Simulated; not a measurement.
Problem. Neutral copernicium, [Rn] 5f14 6d10 7s2. All-electron calculation, non-relativistic Kohn-Sham, LDA (Slater exchange, Perdew-Wang correlation), spin-polarised, spherical densities, point nucleus. Program: a radial shooting solver on a logarithmic mesh with Libxc functionals. Every spin shell is full or empty, so the densities are truly spherical. Functionals are evaluated on that one density, not self-consistently. Rank these exchange functionals by their error against the exact value of the orbitals, and give that value: LDA, PBE, revPBE, PW91, G96, EV93, APBE, SCAN, MS2, Tao-Mo, TASK, MVS.

Solution. Exact: -595.151 hartree. From best to worst, with 100 (|E| - |E exact|)/|E exact| (equal figures are ties): MVS 0.00, PW91 +0.01, SCAN -0.06, APBE +0.16, revPBE -0.29, PBE -0.35, G96 +0.46, EV93 -0.61, MS2 -0.70, Tao-Mo -0.84, TASK -1.61, LDA -3.28.

Timing: the calculation behind this took 0.31 s on one thread (processor not recorded).
